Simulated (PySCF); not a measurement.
Computed shifts of a molecule C4H4N2, KT2/pcSseg-1 (PySCF), GIAO, gas phase, equivalent atoms averaged, in ppm (number of nuclei): ¹³C: 142.4 (4). ¹⁵N: 350.8 (2). ¹H: 8.57 (4). References: ¹³C against TMS (σ = 185.1 ppm); ¹⁵N against NH3 (σ = 266.2 ppm); ¹H against TMS (σ = 31.47 ppm), references at their B3LYP-D3(BJ)/def2-TZVP geometries, non-relativistic. Geometry: ωB97X-D3(BJ)/def2-SVP. Other conformers were not sampled.

Identify the compound among the candidates.
(A) C=C1C=NC=N1
(B) C=C/N=C\C#N
(C) C=C=C(N)C#N
(D) c1cnccn1

D, c1cnccn1
